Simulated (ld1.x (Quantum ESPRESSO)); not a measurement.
## Which change was made? (At, TM)

astatine (At), norm-conserving Troullier–Martins (Kleinman–Bylander form), made with ld1.x (Quantum ESPRESSO) 7.5 (LDA (PZ), scalar-relativistic). Core [Xe] 4f14, reference 5d10 6s1.75 6p5.25. Waves: 6p (bound): rc 1.70 bohr; 5d (bound): rc 1.20 bohr; 6s (bound): rc 1.75 bohr. Local part: the s channel. Core correction: Bessel-smoothed model core inside 1.15 bohr.

Cutoffs, loose and tight: the cutoffs (Ry, on a coarse ladder) from which the occupation-weighted sum of valence levels, in a spherical-Bessel basis at the reference potential, stays within 10 and 1 mRy of its value at 400 Ry. They do not see the model core or the augmentation charge, which bear on the density cutoff. Test errors are all-electron minus pseudo excitation energies from the reference, over the configurations 5d10 6s2 6p5; 5d10 6s2 6p4; 5d10 6s2 6p3; 5d10 6s2 6p1; 5d10 6s2 6p5.3; 5d10 6s2 6p2; 5d10 6s2 6p4.5 (two spin-polarised tests are not counted in the largest error); variants that change the core or the reference have their own tests. The largest error is taken over the tests solved by every variant that gives reliable tests at all, those not shown here included: 5d10 6s2 6p1; 5d10 6s2 6p2; 5d10 6s2 6p3; 5d10 6s2 6p4; 5d10 6s2 6p4.5; 5d10 6s2 6p5; 5d10 6s2 6p5.3.

The base gives: outcome: generated; cutoff, loose: 100 Ry; cutoff, tight: 140 Ry; bound ghosts: none; largest test error (meV): -9.6.

Question: After one change the result is: outcome: generated; cutoff, loose: 100 Ry; cutoff, tight: 160 Ry; bound ghosts: none; largest test error (meV): -4.2. Which change was it?
A. wave 6s (bound): rc 1.75 bohr becomes 6s (bound): rc 2.26 bohr
B. wave 6s (bound): rc 1.75 bohr becomes 6s (bound): rc 2.64 bohr
C. wave 6s (bound): rc 1.75 bohr becomes 6s (bound): rc 2.02 bohr

Answer: C. The others give: wave 6s (bound): rc 1.75 bohr becomes 6s (bound): rc 2.26 bohr → outcome: generated; cutoff, loose: 100 Ry; cutoff, tight: 140 Ry; bound ghosts: none; largest test error (meV): +17 | wave 6s (bound): rc 1.75 bohr becomes 6s (bound): rc 2.64 bohr → outcome: generated; cutoff, loose: 100 Ry; cutoff, tight: 140 Ry; bound ghosts: none; largest test error (meV): +113.

Time and hardware: 4 timed runs behind this took 1.6 to 2.5 s of wall time each, on one thread (processor not recorded).
